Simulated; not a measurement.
Seven cases of atomisation energy with Al to Br (electronic energies, kcal/mol); geometries: B3LYP-D3(BJ)/def2-TZVP. The cases were drawn at random from those of this class that have a high level and all functionals, leaving out states under which another spin lies or may lie. Left out are anions, K, Ca, elements past Kr, ionisation of Li, Na and Mg, pi-pi* triplets of linear molecules and other triplets made from a closed-shell parent. Runs that doubt their state, and full CI more than 15 mEh from coupled cluster, are set aside; a case stays where another high level and all functionals remain. AFQMC serves as high level only in triple zeta or larger, with a steady walk, a bar under 0.8 kcal/mol and agreement with other high levels or trials where they ran; where none ran, an unstable determinant or (outside 3d species) a high T1 diagnostic also bars it, so strongly correlated cases are thinned. No case was kept or dropped by the size of a functional's miss. High levels with a bar over 0.5 kcal/mol are left out too, and the seventh case lies inside the range of the six. Affinities count positive where energy is released, gaps as the second state minus the first. B3LYP is by the program in def2-TZVPD. High levels: P = CCSD(T)/CBS(cc-pV(Q+d)Z,cc-pV(5+d)Z) + [CCSDT(Q) - CCSD(T)]/cc-pV(D+d)Z + core + X2C; Q = CCSD(T)/CBS(cc-pV(T+d)Z,cc-pV(Q+d)Z) + [CCSDT(Q) - CCSD(T)]/cc-pV(D+d)Z + core + X2C; R = CCSD(T)/CBS(cc-pV(T+d)Z,cc-pV(Q+d)Z) + [CCSDT(Q) - CCSD(T)]/cc-pV(T+d)Z + core + X2C; S = CCSD(T)/CBS(cc-pVQZ,cc-pV5Z) + [CCSDT(Q) - CCSD(T)]/cc-pVQZ + [CCSDTQ - CCSDT(Q)]/cc-pVDZ; T = CCSD(T)/CBS(cc-pVTZ,cc-pVQZ) + [CCSDT(Q) - CCSD(T)]/cc-pVTZ; U = CCSD(T)/CBS(def2-TZVPP,def2-QZVPP) + [CCSDT(Q) - CCSD(T)]/def2-SVP. Radicals and triplets start from unrestricted determinants; spin-orbit coupling is neglected. Cores are frozen in correlated methods (noble-gas shells, and filled d and f shells in the p block). Rows without X2C or -DK are non-relativistic. CBS(X,Y): correlation extrapolated as X^-3, Hartree-Fock from the larger set (Q,5: extrapolated as (X+1)exp(-9√X)). A bracket is a step between two methods taken in the basis named. The functionals are non-relativistic, so their misses hold any scalar relativity. '+ core + X2C': CCSD(T) terms for core correlation (cc-pwCVTZ, 1s frozen past Ne) and scalar relativity (cc-pVTZ-DK). Where a partner has so few electrons that a lower coupled-cluster level is exact, that level stands in. Spin-orbit terms, left out, reach several kcal/mol for Br and I, and more for heavier atoms.

```json
[
 {"case": "SOF2 (SMILES O=S(F)F)", "B3LYP": "299.9", "level": "P", "high level": "311.1"},
 {"case": "CBrCl3 (bromo(trichloro)methane, SMILES ClC(Cl)(Cl)Br)", "B3LYP": "284.0", "level": "U", "high level": "301.8"},
 {"case": "CClF3 (SMILES FC(Cl)(F)F)", "B3LYP": "423.1", "level": "P", "high level": "435.1"},
 {"case": "AsH3 (SMILES [AsH3])", "B3LYP": "223.1", "level": "S", "high level": "218.6"},
 {"case": "BSiH4 (SMILES [BH][SiH3], doublet)", "B3LYP": "382.7", "level": "R", "high level": "381.4"},
 {"case": "CH4N2S (SMILES NC(N)=S)", "B3LYP": "698.0", "level": "Q", "high level": "698.8"},
 {"case": "Ga2H6 (SMILES [GaH3].[GaH3])", "B3LYP": "413.4", "level": "T", "high level": "withheld"}
]
```

Task: Fit a straight line from B3LYP to the high level over the first six rows by least squares, predict the seventh, and compare with the calculation.

Result: Means: B3LYP 385.13, high level 391.13. Sxx = 143080, Sxy = 141764, slope 0.9908, intercept +9.54 kcal/mol; residual standard deviation 9.8 kcal/mol. Seventh row: 0.9908·(413.4) +9.54 = 419.1 kcal/mol. The calculation gave 421.8 kcal/mol: the line differs from it by -2.7, B3LYP itself by -8.4.
